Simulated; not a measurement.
U3+, 89 electrons, occupied as [Rn] 5f2 6d1 (not the ground configuration). Calculated with a radial shooting solver on a logarithmic mesh with Libxc functionals: scalar-relativistic Kohn-Sham, PBE, spin-polarised, spherical densities, finite nucleus; open shells are filled with parallel spins first (spin-orbit coupling, left out, can overturn this in heavy ions); Fermi nuclear charge, rms radius 5.8571 fm.

Radial electron density D(r) = 4 pi r^2 rho(r):

r (bohr),D(r) (e/bohr),spin D(r)
0.0005468,9.716,-0.0000271
0.000741,14.78,-0.0000409
0.001004,22.15,-0.0000607
0.001361,32.58,-0.0000881
0.001845,46.75,-0.000124
0.0025,64.91,-0.000168
0.003388,86.25,-0.000218
0.004592,108.1,-0.000265
0.006273,125.9,-0.000308
0.008502,132.9,-0.000359
0.01152,127.4,-0.000481
0.01562,117.8,-0.000770
0.02116,122.1,-0.00115
0.02868,150.5,-0.000810
0.03887,179.0,0.00247
0.05268,169.3,0.0114
0.0714,143.6,0.0274
0.09676,160.5,0.0589
0.1311,169.0,0.145
0.1777,118.3,0.319
0.2409,113.3,0.438
0.3264,119.3,0.232
0.4424,65.83,-0.00906
0.5996,40.85,0.503
0.8191,31.35,1.46
1.11,16.37,1.70
1.505,10.05,1.42
2.039,5.127,1.02
2.763,1.378,0.505
3.745,0.2027,0.137
5.076,0.01655,0.0153
6.879,0.0004667,0.000463

D(r) has 4 maxima, at r = 0.00857, 0.0424, 0.118, 0.292 bohr, and minima at 0.0173, 0.0749, 0.209 bohr, inside which lie 1.85, 10.86, 30.08 electrons.

Timing: the run behind this took 0.25 s (wall time) on one thread (processor not recorded).
